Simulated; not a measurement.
All-electron atom: neutral moscovium in [Rn] 5f14 6d10 7s2 7p3 (a chosen configuration; the ground configuration is not known).

All-electron calculation, Dirac Kohn-Sham, Wu-Cohen GGA, spin-unpolarised, spherical densities, finite nucleus; open shells are shared between the two j in proportion to 2j + 1; Fermi nuclear charge, rms radius 6.1 fm (estimated from 0.836 A^(1/3) + 0.57 fm). Program: a radial shooting solver on a logarithmic mesh with Libxc functionals.

Energy parts (eV):
| part | energy |
|---|---|
| total | -1387146.62 |
| kinetic | 2044838.75 |
| electron-nucleus | -3901026.02 |
| Hartree | 489176.32 |
| exchange-correlation | -20135.67 |

Orbitals (lengths in bohr, moments of r in powers of bohr; <r^-3> diverges for s and p1/2; r(max) is where P^2 peaks):
\begin{tabular}{lrrrrrr}
orbital & occ. & eigenvalue (eV) & <1/r> & <r^-3> & r(max) & <r> \\ \hline
1s1/2 & 2 & -205876.8 & 199.5 & - & 0.004893 & 0.009321 \\
2s1/2 & 2 & -42395.30 & 54.05 & - & 0.03283 & 0.03817 \\
2p1/2 & 2 & -41458.34 & 55.28 & - & 0.02088 & 0.02928 \\
2p3/2 & 4 & -28809.64 & 29.69 & 82250 & 0.03349 & 0.04324 \\
3s1/2 & 2 & -11434.18 & 18.75 & - & 0.09506 & 0.1017 \\
3p1/2 & 2 & -10944.39 & 18.94 & - & 0.08598 & 0.09357 \\
3p3/2 & 4 & -7871.978 & 12.14 & 22660 & 0.1103 & 0.1185 \\
3d3/2 & 4 & -7074.022 & 12.04 & 4114 & 0.08314 & 0.1008 \\
3d5/2 & 6 & -6568.144 & 11.10 & 2668 & 0.08898 & 0.1074 \\
4s1/2 & 2 & -3313.156 & 7.931 & - & 0.2108 & 0.2183 \\
4p1/2 & 2 & -3066.076 & 7.899 & - & 0.2047 & 0.2133 \\
4p3/2 & 4 & -2182.951 & 5.596 & 6730 & 0.2489 & 0.2584 \\
4d3/2 & 4 & -1792.455 & 5.429 & 1202 & 0.2348 & 0.2494 \\
4d5/2 & 6 & -1654.302 & 5.090 & 749.3 & 0.2460 & 0.2611 \\
4f5/2 & 6 & -1142.905 & 4.881 & 205.7 & 0.2002 & 0.2401 \\
4f7/2 & 8 & -1101.900 & 4.755 & 185.2 & 0.2049 & 0.2455 \\
5s1/2 & 2 & -885.5292 & 3.666 & - & 0.4187 & 0.4300 \\
5p1/2 & 2 & -772.3774 & 3.578 & - & 0.4210 & 0.4352 \\
5p3/2 & 4 & -514.4380 & 2.686 & 1960 & 0.5030 & 0.5223 \\
5d3/2 & 4 & -348.0641 & 2.487 & 319.3 & 0.5175 & 0.5488 \\
5d5/2 & 6 & -312.2849 & 2.347 & 194.8 & 0.5400 & 0.5740 \\
6s1/2 & 2 & -174.1842 & 1.653 & - & 0.8204 & 0.8650 \\
6p1/2 & 2 & -131.5678 & 1.547 & - & 0.8552 & 0.9146 \\
5f5/2 & 6 & -114.2995 & 1.997 & 41.14 & 0.5727 & 0.6502 \\
5f7/2 & 8 & -106.3604 & 1.945 & 36.41 & 0.5846 & 0.6655 \\
6p3/2 & 4 & -74.0811 & 1.165 & 409.3 & 1.044 & 1.137 \\
6d3/2 & 4 & -24.2118 & 0.9186 & 45.84 & 1.217 & 1.420 \\
6d5/2 & 6 & -19.2794 & 0.8513 & 26.10 & 1.289 & 1.523 \\
7s1/2 & 2 & -18.0930 & 0.6299 & - & 1.818 & 2.069 \\
7p1/2 & 1 & -8.5547 & 0.5162 & - & 2.088 & 2.501 \\
7p3/2 & 2 & -3.3046 & 0.3505 & 29.70 & 2.875 & 3.589 \\
\end{tabular}

The highest occupied level is 7p3/2 at -3.305 eV. The density falls to 0.001 e/bohr^3 at r = 4.89 bohr. Summed over all electrons, <r^2> = 96.29 bohr^2, which gives a Langevin (diamagnetic) susceptibility term of -76.3 x 10^-6 cm^3/mol.

Timing: the calculation behind this needed 0.31 s (wall time) on one thread (processor not recorded).
